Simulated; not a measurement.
All-electron atom: Cs VI in [Kr] 4d9 5s2 5p3 (not the ground configuration). All-electron calculation, scalar-relativistic Kohn-Sham, BLYP, spin-polarised, spherical densities, finite nucleus; open shells are filled with parallel spins first (spin-orbit coupling, left out, can overturn this in heavy ions); Fermi nuclear charge, rms radius 4.8041 fm. Program: a radial shooting solver on a logarithmic mesh with Libxc functionals.

Normalised radial functions P(r) = r R(r), r in bohr:

```
   r/bohr * 4d down, o 5s up, + 5p up (the largest magnitude, 1.19, reaches the edge; | marks zero, & curves that meet)
 0.001046                             &o
 0.001585                             &o
 0.002403                             &o
 0.003642                             & o
 0.005521                             &  o
  0.00837                             *+ o
  0.01269                             *+ o
  0.01923                             * +o
  0.02916                             |& +
  0.04384                          o  | *  +
  0.06646                        o    |    &
   0.1007                         o   | +       *
   0.1527                         +   |   o          *
   0.2315                      +      |       o    *
   0.3509                          * o|+
    0.532       *         o           |          +
   0.8064  *                          o  +
    1.222              &              |                  o
    1.853          +              *   |                 o
    2.787                     +       *    o
    4.224                            +&
```

4d down: eigenvalue -138.46 eV, 1 radial node at r = 0.333 bohr, <r> = 0.815 bohr, 90 % of the charge inside 1.22 bohr. 5s up: eigenvalue -82.714 eV, 4 radial nodes at r = 0.0323, 0.128, 0.339, 0.814 bohr, <r> = 1.57 bohr, 90 % of the charge inside 2.23 bohr. 5p up: eigenvalue -66.373 eV, 3 radial nodes at r = 0.114, 0.341, 0.871 bohr, <r> = 1.75 bohr, 90 % of the charge inside 2.49 bohr.

Run time: the run behind this took 0.23 s on one thread (processor not recorded).
